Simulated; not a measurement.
`FB(Cl)[O][InH2]` + H₂ → `FB[O][InH2]` + HCl at 600 K and 1 bar (hydrogenolysis of a B–Cl bond).

Computed with an electronic-structure code on PBE0-D4/def2-TZVP structures; ΔE is electronic, products minus reactants. CBS: MP2 limit from def2 TZ/QZ plus the TZ coupled-cluster correction, frozen cores. This one scheme is used for every species. Elements past krypton have def2 core potentials. For In outer-core shells are correlated without core-valence functions, which leaves a few kJ/mol of doubt a bond. Each species was taken in one conformer, which may not be the lowest.

```tsv
species	CCSD(T)/CBS energy (Eh)	H − E (kJ/mol)	S (J/(mol·K))
`FB(Cl)[O][InH2]`	-850.71381	120.5	467.1
H₂	-1.17544	43.9	150.8
`FB[O][InH2]`	-391.48685	133.2	404.8
HCl	-460.38127	35.4	207.2
```

H − E and S are ideal-gas, rigid-rotor, harmonic terms from PBE0-D4/def2-TZVP, for one conformer and one mirror image of each species. For small species the MP2-based limit differs from directly extrapolated CCSD(T) by up to some mEh (0.8 for H₂); such offsets cancel only in part. 1 Eh = 2625.50 kJ/mol, R = 8.31446 J/(mol·K).

Problem. By hand: ΔE, ΔH, ΔS and ΔG.

Solution. ΔE = (-391.48685) + (-460.38127) − (-850.71381) − (-1.17544) = 0.02113 Eh = 55.5 kJ/mol. Δ(H − E) = 133.2 + 35.4 − 120.5 − 43.9 = 4.2, so ΔH = 59.7 kJ/mol. ΔS = 404.8 + 207.2 − 467.1 − 150.8 = -5.9 J/(mol·K). ΔG = 59.7 − 600 × (-5.9)/1000 = 63.2 kJ/mol.

Problem. By hand: the equilibrium constant, and the temperature at which ΔG would vanish if ΔH and ΔS stayed fixed.

Solution. log₁₀ K = −ΔG/(RT ln 10) = -5.5. ΔH and −TΔS have one sign here, so there is no such temperature. One of them is within its doubt of zero, so this could turn.

The number of gas molecules stays the same, so ΔS is small and ΔH decides. A doubt of 5 kJ/mol in ΔE shifts log₁₀ K by 0.4 here. Other conformers and mirror images would add mixing entropy, several J/(mol·K) or more a flexible species. Modes under 60 cm⁻¹, often nearly free rotors, make the harmonic entropy too high. These are equilibria of isolated gas molecules and say nothing of rates. Largest T1 diagnostic: 0.016 (customary marks: 0.02 for closed shells, 0.045 for open ones).

Wall times of runs on species here (2 to 7 atoms): PBE0-D4/def2-TZVP relaxation (4 runs), 0.15 to 68 s each; PBE0-D4/def2-TZVP vibrational analysis (4 runs), 0.15 s to 3.1 min each. They ran on 2 to 4 threads of Arm Neoverse N1 or Intel Xeon 6975P-C (where recorded). Some hosts were shared, so the times are rough. The program was a development build.
